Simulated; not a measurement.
The fermium ion Fm+, configuration [Rn] 5f13 (not the ground configuration). Method: scalar-relativistic Kohn-Sham, PW91, spin-polarised, spherical densities, finite nucleus; open shells are filled with parallel spins first (spin-orbit coupling, left out, can overturn this in heavy ions); Fermi nuclear charge, rms radius 5.89 fm (estimated from 0.836 A^(1/3) + 0.57 fm); computed with a radial shooting solver on a logarithmic mesh with Libxc functionals.

Normalised radial functions P(r) = r R(r), r in bohr:

r	7s up	7s down	5f down
0.001533	0.0319	0.0317	0.0000
0.001799	0.0343	0.0340	0.0000
0.002112	0.0366	0.0363	0.0000
0.002478	0.0387	0.0385	0.0000
0.002908	0.0405	0.0402	0.0000
0.003413	0.0419	0.0415	0.0000
0.004005	0.0425	0.0422	0.0000
0.0047	0.0421	0.0418	0.0000
0.005515	0.0406	0.0403	0.0000
0.006524	0.0374	0.0371	0.0000
0.007656	0.0324	0.0322	0.0001
0.008984	0.0254	0.0252	0.0002
0.01054	0.0162	0.0160	0.0003
0.01237	0.0047	0.0047	0.0005
0.01452	-0.0087	-0.0086	0.0008
0.01704	-0.0233	-0.0231	0.0015
0.01999	-0.0380	-0.0377	0.0025
0.02346	-0.0509	-0.0505	0.0043
0.02754	-0.0598	-0.0593	0.0073
0.03231	-0.0621	-0.0616	0.0123
0.03792	-0.0554	-0.0550	0.0202
0.0445	-0.0382	-0.0379	0.0326
0.05222	-0.0110	-0.0109	0.0515
0.06128	0.0230	0.0228	0.0793
0.07191	0.0570	0.0565	0.1185
0.08439	0.0813	0.0807	0.1714
0.09904	0.0858	0.0852	0.2382
0.1162	0.0634	0.0630	0.3165
0.1364	0.0152	0.0151	0.3989
0.16	-0.0468	-0.0464	0.4720
0.1878	-0.1001	-0.0994	0.5173
0.2204	-0.1195	-0.1186	0.5129
0.2587	-0.0883	-0.0876	0.4396
0.3035	-0.0105	-0.0105	0.2872
0.3562	0.0855	0.0849	0.0615
0.418	0.1563	0.1551	-0.2138
0.4905	0.1624	0.1612	-0.4988
0.5756	0.0903	0.0896	-0.7474
0.6755	-0.0377	-0.0374	-0.9189
0.7927	-0.1713	-0.1700	-0.9934
0.9303	-0.2561	-0.2544	-0.9754
1.1	-0.2543	-0.2531	-0.8824
1.291	-0.1614	-0.1616	-0.7539
1.515	-0.0019	-0.0040	-0.6136
1.778	0.1868	0.1830	-0.4799
2.087	0.3655	0.3608	-0.3631
2.449	0.5017	0.4973	-0.2667
2.874	0.5758	0.5725	-0.1904
3.373	0.5835	0.5820	-0.1322
3.958	0.5337	0.5340	-0.0894
4.645	0.4407	0.4424	-0.0584
5.451	0.3215	0.3250	-0.0360
6.396	0.2003	0.2048	-0.0201
7.506	0.1059	0.1091	-0.0100
8.809	0.0475	0.0493	-0.0044
10.34	0.0179	0.0186	-0.0017
12.13	0.0054	0.0057	-0.0005

7s up (empty): eigenvalue -8.241 eV, 6 radial nodes at r = 0.0131, 0.0551, 0.142, 0.309, 0.647, 1.52 bohr, <r> = 3.72 bohr, 90 % of the charge inside 5.44 bohr. 7s down (empty): eigenvalue -8.186 eV, 6 radial nodes at r = 0.0131, 0.0551, 0.142, 0.309, 0.647, 1.52 bohr, <r> = 3.74 bohr, 90 % of the charge inside 5.48 bohr. 5f down: eigenvalue -6.475 eV, 1 radial node at r = 0.370 bohr, <r> = 1.19 bohr, 90 % of the charge inside 1.98 bohr.

Run time: the run behind this took 0.39 s of wall time on one thread (processor not recorded).
